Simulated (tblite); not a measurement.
Record of a relaxation.

C3H12B3NS.
Numbering: `[BH2:1][S:2][BH:3][CH2:4][BH:5][N:6]([CH3:7])[CH3:8]` (hydrogens: H9, H10 on B1; H11 on B3; H12, H13 on C4; H14 on B5; H15, H16, H17 on C7; H18, H19, H20 on C8)

Computed with GFN2-xTB (tblite), gas phase: L-BFGS steps from a force-field or distance-geometry start until the largest atomic force falls under 0.01 eV/Å. 8 of its 151 geometries are shown.

Step 0: E = -609.3061 eV, largest atomic force 1.513 eV/Å
```
atom  x, y, z in Å  |  force x, y, z in eV/Å
B1      3.087    0.357    0.135   -0.318  -0.564  -0.129
S2      2.626   -1.290   -0.652   -0.243   0.895   1.174
B3      1.657   -1.846    0.874   -0.528  -0.045  -0.592
C4      0.057   -1.758    0.876    0.400  -0.393   0.425
B5     -0.434   -0.257    0.850   -0.768   0.101  -1.240
N6     -1.347    0.224   -0.302    0.928   0.285   1.160
C7     -0.658    1.276   -1.072   -0.011  -0.098   0.095
C8     -2.594    0.745    0.260   -0.511  -0.229  -0.154
H9      4.067    0.458    0.783   -0.213  -0.151  -0.197
H10     2.371    1.295   -0.011    0.297  -0.451  -0.094
H11     2.207   -2.389    1.754    0.230   0.266  -0.058
H12    -0.326   -2.243    1.814    0.306   0.375  -0.757
H13    -0.348   -2.315    0.018    0.088   0.251   0.224
H14    -0.092    0.496    1.690   -0.131   0.012   0.014
H15     0.267    0.879   -1.526   -0.444   0.080   0.327
H16    -1.311    1.618   -1.890    0.104  -0.118   0.294
H17    -0.402    2.154   -0.428   -0.078  -0.347  -0.388
H18    -3.278    1.049   -0.568    0.539  -0.107   0.478
H19    -2.428    1.615    0.933   -0.163  -0.297  -0.242
H20    -3.124   -0.057    0.829    0.516   0.538  -0.340
```

Step 21: E = -610.2434 eV, largest atomic force 0.461 eV/Å
```
atom  x, y, z in Å  |  force x, y, z in eV/Å
B1      3.079    0.275    0.121    0.275   0.174   0.015
S2      2.252   -0.993   -0.779   -0.073  -0.043   0.050
B3      1.606   -1.639    0.798    0.193  -0.014  -0.017
C4      0.062   -1.791    0.806    0.204   0.072   0.021
B5     -0.487   -0.287    0.998    0.031  -0.288   0.122
N6     -1.205    0.382   -0.047    0.183  -0.193   0.139
C7     -0.630    1.186   -1.101   -0.017  -0.044   0.051
C8     -2.538    0.785    0.336   -0.036   0.107   0.030
H9      3.739   -0.053    1.033   -0.053   0.302   0.028
H10     2.957    1.392   -0.225    0.186  -0.179  -0.035
H11     2.343   -1.710    1.720   -0.334  -0.112  -0.165
H12    -0.350   -2.388    1.635    0.203   0.145  -0.388
H13    -0.280   -2.161   -0.162   -0.157  -0.083   0.199
H14    -0.412    0.162    2.096   -0.402  -0.085  -0.059
H15     0.249    0.717   -1.534   -0.006  -0.143   0.087
H16    -1.365    1.348   -1.887   -0.064  -0.054  -0.125
H17    -0.339    2.169   -0.705    0.041   0.066  -0.075
H18    -3.103    0.983   -0.571   -0.141   0.078  -0.073
H19    -2.560    1.671    0.971   -0.039   0.250   0.136
H20    -3.023   -0.037    0.861    0.003   0.045   0.059
```

Step 43: E = -611.4407 eV, largest atomic force 0.273 eV/Å
```
atom  x, y, z in Å  |  force x, y, z in eV/Å
B1      3.546    0.546    0.040   -0.046  -0.261   0.066
S2      2.483   -0.616   -0.748   -0.007   0.054   0.127
B3      1.623   -1.415    0.668    0.053   0.208  -0.025
C4      0.103   -1.752    0.626    0.179  -0.165  -0.060
B5     -0.997   -0.648    1.062    0.062  -0.199  -0.072
N6     -1.390    0.399    0.254   -0.102  -0.167  -0.104
C7     -0.719    0.800   -0.959    0.007   0.049  -0.016
C8     -2.587    1.179    0.492    0.007   0.027   0.027
H9      3.547    0.640    1.202   -0.006   0.005   0.108
H10     4.235    1.209   -0.618    0.019   0.094  -0.183
H11     2.321   -1.694    1.571   -0.129   0.089   0.033
H12    -0.066   -2.607    1.276   -0.061  -0.090   0.151
H13    -0.169   -2.083   -0.378   -0.050   0.185  -0.120
H14    -1.583   -0.837    2.061   -0.029   0.074   0.020
H15     0.154    0.181   -1.117    0.053   0.006  -0.101
H16    -1.378    0.720   -1.827   -0.072  -0.066  -0.003
H17    -0.405    1.842   -0.881    0.075   0.126  -0.001
H18    -3.126    1.342   -0.446    0.019  -0.076  -0.002
H19    -2.359    2.161    0.912    0.093   0.069   0.045
H20    -3.237    0.644    1.175   -0.064   0.038   0.110
```

Step 64: E = -611.5997 eV, largest atomic force 0.157 eV/Å
```
atom  x, y, z in Å  |  force x, y, z in eV/Å
B1      3.679    0.524    0.089   -0.048  -0.013   0.085
S2      2.461   -0.544   -0.599   -0.006  -0.015  -0.071
B3      1.492   -1.231    0.781   -0.066   0.061   0.001
C4      0.084   -1.832    0.492    0.019  -0.012  -0.011
B5     -1.067   -0.809    0.970    0.127   0.060  -0.071
N6     -1.415    0.294    0.215    0.004   0.025   0.010
C7     -0.803    0.725   -1.024   -0.036  -0.044   0.032
C8     -2.484    1.195    0.580   -0.045   0.035   0.017
H9      3.793    0.641    1.245   -0.010  -0.023   0.036
H10     4.329    1.139   -0.659    0.037  -0.021  -0.022
H11     1.941   -1.147    1.860   -0.007  -0.030  -0.028
H12    -0.074   -2.762    1.042    0.034   0.056  -0.010
H13    -0.070   -2.037   -0.568    0.076  -0.062   0.034
H14    -1.633   -0.998    1.979   -0.018   0.009  -0.006
H15     0.065    0.117   -1.259   -0.044   0.034  -0.033
H16    -1.529    0.652   -1.842    0.061   0.028  -0.004
H17    -0.489    1.772   -0.936    0.006  -0.085  -0.040
H18    -3.172    1.317   -0.261   -0.087  -0.047   0.019
H19    -2.089    2.186    0.824    0.037   0.024   0.049
H20    -3.024    0.808    1.438   -0.032   0.021   0.014
```

Step 86: E = -611.6257 eV, largest atomic force 0.043 eV/Å
```
atom  x, y, z in Å  |  force x, y, z in eV/Å
B1      3.724    0.491    0.156   -0.005  -0.008   0.023
S2      2.474   -0.474   -0.621   -0.015   0.008   0.018
B3      1.477   -1.143    0.743    0.017  -0.008   0.005
C4      0.108   -1.822    0.459    0.010   0.015  -0.003
B5     -1.059   -0.814    0.922   -0.010   0.013   0.031
N6     -1.442    0.285    0.181   -0.020   0.010   0.021
C7     -0.875    0.707   -1.080   -0.006  -0.009   0.009
C8     -2.479    1.196    0.616   -0.013   0.015   0.016
H9      3.762    0.575    1.321    0.031   0.009   0.000
H10     4.483    1.050   -0.532    0.002  -0.004  -0.003
H11     1.893   -1.011    1.831   -0.013  -0.018  -0.017
H12    -0.009   -2.724    1.059    0.009  -0.039   0.011
H13    -0.017   -2.099   -0.587   -0.004   0.020  -0.017
H14    -1.610   -1.000    1.943    0.037  -0.004  -0.021
H15    -0.056    0.056   -1.367    0.003  -0.001  -0.019
H16    -1.635    0.690   -1.868   -0.019   0.014   0.010
H17    -0.495    1.730   -0.996    0.006  -0.015  -0.028
H18    -3.268    1.276   -0.138    0.005  -0.013  -0.028
H19    -2.062    2.195    0.779   -0.013   0.011  -0.009
H20    -2.918    0.847    1.546   -0.003   0.002   0.001
```

Step 107: E = -611.6370 eV, largest atomic force 0.031 eV/Å
```
atom  x, y, z in Å  |  force x, y, z in eV/Å
B1      3.788    0.474    0.222    0.001  -0.011  -0.010
S2      2.454   -0.353   -0.578    0.000  -0.008   0.003
B3      1.495   -1.137    0.750    0.000   0.031   0.005
C4      0.123   -1.796    0.438    0.003  -0.001   0.028
B5     -1.017   -0.772    0.935    0.003   0.001  -0.012
N6     -1.462    0.290    0.173    0.016   0.005  -0.010
C7     -0.950    0.684   -1.121    0.005  -0.006  -0.009
C8     -2.506    1.192    0.611   -0.006  -0.004  -0.009
H9      3.866    0.491    1.387    0.013  -0.020   0.015
H10     4.572    1.010   -0.459   -0.017   0.013   0.008
H11     1.928   -1.091    1.838    0.008  -0.005  -0.022
H12    -0.011   -2.713    1.012    0.003   0.006  -0.030
H13    -0.006   -2.034   -0.618   -0.002   0.012   0.021
H14    -1.487   -0.923    2.000   -0.020   0.003  -0.011
H15    -0.202   -0.019   -1.472   -0.016   0.002   0.009
H16    -1.764    0.740   -1.852    0.019  -0.016   0.017
H17    -0.484    1.673   -1.058   -0.017  -0.008  -0.010
H18    -3.324    1.207   -0.117    0.003   0.000   0.013
H19    -2.118    2.211    0.704   -0.002   0.002   0.001
H20    -2.898    0.875    1.573    0.006   0.003   0.006
```

Step 129: E = -611.6433 eV, largest atomic force 0.031 eV/Å
```
atom  x, y, z in Å  |  force x, y, z in eV/Å
B1      3.845    0.443    0.278    0.002   0.012  -0.004
S2      2.437   -0.234   -0.534   -0.015   0.011  -0.011
B3      1.516   -1.111    0.758   -0.021  -0.017   0.012
C4      0.140   -1.756    0.431    0.002  -0.003  -0.006
B5     -1.004   -0.744    0.935    0.005  -0.002   0.000
N6     -1.479    0.297    0.163   -0.005  -0.004   0.006
C7     -1.019    0.655   -1.161    0.005   0.000   0.009
C8     -2.517    1.201    0.609    0.004   0.001   0.009
H9      4.014    0.270    1.421    0.013   0.002   0.005
H10     4.586    1.071   -0.371    0.014  -0.001   0.009
H11     1.972   -1.137    1.836    0.015   0.006  -0.005
H12     0.004   -2.686    0.981   -0.001  -0.028   0.007
H13     0.020   -1.970   -0.630   -0.014  -0.006  -0.003
H14    -1.453   -0.888    2.011   -0.001   0.025  -0.018
H15    -0.292   -0.063   -1.523    0.029  -0.003  -0.002
H16    -1.862    0.695   -1.857   -0.014  -0.009  -0.003
H17    -0.546    1.642   -1.144    0.000   0.013  -0.006
H18    -3.375    1.161   -0.068   -0.017   0.001   0.003
H19    -2.146    2.231    0.625    0.006   0.010   0.000
H20    -2.845    0.932    1.609   -0.006  -0.006  -0.001
```

Step 150: E = -611.6459 eV, largest atomic force 0.008 eV/Å
```
atom  x, y, z in Å  |  force x, y, z in eV/Å
B1      3.849    0.444    0.287    0.000  -0.005  -0.003
S2      2.392   -0.152   -0.505    0.003  -0.007   0.002
B3      1.515   -1.117    0.758    0.000   0.002   0.001
C4      0.137   -1.757    0.436    0.003   0.004  -0.002
B5     -0.998   -0.731    0.940   -0.005   0.001   0.000
N6     -1.475    0.304    0.162    0.002   0.005   0.000
C7     -1.024    0.650   -1.168   -0.001   0.001  -0.003
C8     -2.516    1.206    0.604    0.001   0.001   0.002
H9      4.072    0.179    1.403   -0.001   0.003   0.004
H10     4.571    1.105   -0.348    0.000   0.000   0.003
H11     2.005   -1.193    1.819    0.002   0.000  -0.002
H12    -0.005   -2.688    0.985   -0.002  -0.002   0.000
H13     0.004   -1.967   -0.624    0.002   0.001  -0.002
H14    -1.442   -0.859    2.019    0.005   0.001   0.001
H15    -0.251   -0.033   -1.502    0.003   0.002   0.000
H16    -1.861    0.621   -1.873   -0.004  -0.004   0.001
H17    -0.610    1.663   -1.175   -0.007   0.000  -0.001
H18    -3.377    1.157   -0.070    0.001   0.000   0.000
H19    -2.151    2.238    0.612    0.001  -0.002   0.000
H20    -2.841    0.942    1.607   -0.003  -0.001   0.000
```

Question: Summarise the path.

Answer: The energy falls by 2.3398 eV from step 0 to step 150; nine tenths of that is first reached at step 42. It falls at every step. The largest force goes from 1.513 to 0.008 eV/Å. Among the bonds B5–N6 changes most, from 1.546 to 1.380 Å; the atoms move by 1.059 Å rms after alignment.

What follows is the cost of the whole relaxation. Hardware: Arm Neoverse N1, one thread, no GPU, on a shared host. Cost: 1.9 s wall.
